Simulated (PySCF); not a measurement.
An unknown is described by computed data only.

Formula: C6H11FO.

| Quantity | Value |
| --- | --- |
| UV, strongest line | among the 6 lowest singlet transitions: S2 at 6.53 eV (190 nm, f = 0.284) [TDDFT PBE0/def2-SVPD] |
| 13C NMR | chemical shifts (computed TMS as zero) by class: 156.0 (1 C), 130.2 (1 C), 81.0 (1 C), 73.4 (1 C), 58.4 (1 C), 23.1 (1 C) ppm [GIAO PBE0/pcSseg-1] |
| Rotational structure | rotational constants A, B, C: 2.434, 1.612, 1.125 GHz [GFN2-xTB] |
| UV, first state | lowest singlet excitation: 5.75 eV (216 nm, f = 0.002) [TDDFT PBE0/def2-SVPD] |
| Polarisability | 79.2 au [PBE0/def2-SVPD] |
| 1H NMR | chemical shifts (computed TMS as zero) by class: 6.00 (1 H), 5.19 (2 H), 4.30 (2 H), 3.33 (3 H), 1.94 (3 H) ppm [GIAO PBE0/pcSseg-1] |
| NMR, other nuclei | isotropic shieldings of nuclei other than C and H, by class: 322 (1 O), 407 (1 F) ppm [GIAO PBE0/pcSseg-1] |
| Triplet | lowest triplet excitation (Tamm–Dancoff): 4.08 eV [TDA PBE0/def2-SVPD] |
| Dipole | 1.89 D [PBE0/def2-SVPD] |

Gas-phase values; electronic properties from PySCF, density fitting. Levels stand in brackets. Geometry: GFN2-xTB, one conformer, isolated molecule. NMR classes are plain means over equivalent atoms (diastereotopic ones count apart unless rotation or inversion swaps them), as if these changed places fast.

Question: Give a SMILES that accounts for the data.

Answer: Numbering: `[CH3:1][O:2][CH2:3]/[C:4]([CH3:5])=[CH:6]\[CH2:7][F:8]`. Its formula, C6H11FO, gives 1 degree of unsaturation: 0 rings and 1 π bond in the structure found. 6 carbons fall into 6 classes; from least to most shielded: fully substituted alkene carbon [C4] (156.0 ppm), alkene CH carbon [C6] (130.2 ppm), sp3 C–F carbon [C7] (81.0 ppm), sp3 carbon bound to oxygen [C3] (73.4 ppm), methoxy carbon [C1] (58.4 ppm), allylic carbon [C5] (23.1 ppm). Hydrogen classes from least to most shielded: 1 H on an alkene CH carbon, C6 (6.00 ppm), 2 H on an sp3 C–F carbon, C7 (5.19 ppm), 2 H on an sp3 carbon bound to oxygen, C3 (4.30 ppm), 3 H on a methoxy carbon, C1 (3.33 ppm), 3 H on an allylic carbon, C5 (1.94 ppm, a mean of values up to 0.9 ppm apart in this geometry). The other shieldings belong to: 322 ppm, ether oxygen [O2]; 407 ppm, alkyl fluorine [F8]. The optimised geometry has point group C1 and is an asymmetric top. Structure: `COC/C(C)=C\CF`. Computed isomers that give other values at the same levels: `CCC[C@H](C)C(=O)F` (13C chemical shifts (computed TMS as zero) by class: 174.4 (1 C), 45.3 (1 C), 41.1 (1 C), 26.6 (1 C), 20.6 (1 C), 16.9 (1 C) ppm); `C=C(C)[C@H](F)COC` (13C chemical shifts (computed TMS as zero) by class: 157.5 (1 C), 114.4 (1 C), 94.6 (1 C), 84.6 (1 C), 61.8 (1 C), 24.2 (1 C) ppm); `CC/C=C(/CF)OC` (13C chemical shifts (computed TMS as zero) by class: 157.4 (1 C), 124.8 (1 C), 84.8 (1 C), 56.6 (1 C), 22.7 (1 C), 17.0 (1 C) ppm). The assignments are read from this structure; whether some other isomer fits the data as well wasn't checked.

Shape of the structure used: `[CH3:1][O:2][CH2:3]/[C:4]([CH3:5])=[CH:6]\[CH2:7][F:8]`: C1–O2–C3–C4 71°, O2–C3–C4–C5 55°, C4–C6–C7–F8 55°.

Wall-clock times with 19 atoms in the input: PBE0/pcSseg-1 NMR shielding (4 runs), 28 to 38 s each; TDDFT PBE0/def2-SVPD, 45 s. They ran on one thread of various Arm Neoverse and Intel Xeon processors (where recorded). The times give a sense of scale, and aren't a controlled comparison. Some hosts were shared with other jobs, which can slow a run.
